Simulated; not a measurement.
Several starts with the same atoms were relaxed. [GeO2F]−. Multiplicity 1 throughout.

Calculation: PBE0-D3(BJ)/def2-TZVPD, restricted as run.

```
                               start  first stationary point                                        final structure  point group  ΔE (kcal/mol)
-  ---------------------------------  ----------------------  -----------------------------------------------------  -----------  -------------
A                    trigonal planar                 minimum  same bonds, planar with angles of 110°, 110° and 140°          C2v            0.0
B  pyramidal, angles summing to 284°                 minimum  same bonds, planar with angles of 110°, 110° and 140°          C2v            0.0
C                T-shaped, trans F/O                 minimum  same bonds, planar with angles of 110°, 110° and 140°          C2v            0.0
D                T-shaped, trans O/O                 minimum  same bonds, planar with angles of 110°, 110° and 140°          C2v            0.0
```

ΔE is the electronic energy of the final structure above the lowest one found. Bonds are judged by distance (1.2 times the sum of covalent radii, 1.32 for bridging hydrogen, 1.5 where pieces are held stiffly; atoms across a flat four-ring of two O, N, S or halogen bridges, and doubly bridged s-block atoms, are not joined). A few starts can't show that the lowest structure is among them.
